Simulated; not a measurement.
Values are calculated unless marked as measured or tabulated.
U7+, configuration [Hg] 6p5 (the NIST ground configuration). Code: a radial shooting solver on a logarithmic mesh with Libxc functionals. Model: non-relativistic Kohn-Sham, LDA (Slater exchange, Perdew-Wang correlation), spin-unpolarised, spherical densities, point nucleus; relativity is left out, which matters for an element this heavy.

X-ray form factor f0, the Fourier transform of the density (f0(0) = 85):

sin(theta)/lambda (1/angstrom),f0 (electrons)
0.05,84.287
0.1,82.259
0.15,79.217
0.2,75.554
0.25,71.650
0.3,67.795
0.4,60.796
0.5,54.849
0.6,49.682
0.8,41.104
1,34.601
1.25,28.399
1.5,23.410
2,16.662

The calculation behind this took 0.14 s of wall time on one thread (processor not recorded).
